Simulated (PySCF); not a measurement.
Co(Cp)(CO)2 (C7H5CoO2), SMILES [O+]#[C-]->[Co+]<-[C-]#[O+].[cH-]1cccc1 (of its parts, which are bonded in the computed structure), neutral, multiplicity 1.

The structure is a stationary point at r2SCAN-D4/def2-SVP. The multiplicity is an assumed one; no other spin state was optimised. The isomer is the one that the SMILES or the coordinates give; other isomers of the formula were not compared.

Two levels are set side by side: TDA-PBE/def2-SVPD (PySCF) and TDA-ωB97X/def2-SVPD (PySCF). Vertical, same geometry. The lowest singlet is HOMO→LUMO 98 % with PBE and HOMO→LUMO 82 % with the other functional; states are paired by order. Differences are taken from unrounded values.

```
quantity                              TDA-PBE
------------------------------------  -------
lowest singlet excitation (eV)           2.83
lowest triplet excitation (TDA) (eV)     2.33
```

### Question
These are the TDA-PBE values. What does TDA-ωB97X give? (The exact figures need the calculation; the answer reports its results.)

### Answer

| quantity | TDA-ωB97X | TDA-PBE minus TDA-ωB97X |
|---|---|---|
| lowest singlet excitation (eV) | 2.80 | 0.03 |
| lowest triplet excitation (TDA) (eV) | 1.87 | 0.46 |

Rough cost on one machine, each run with all the roots and properties that it gave: TDA-ωB97X against TDA-PBE about 4 times.
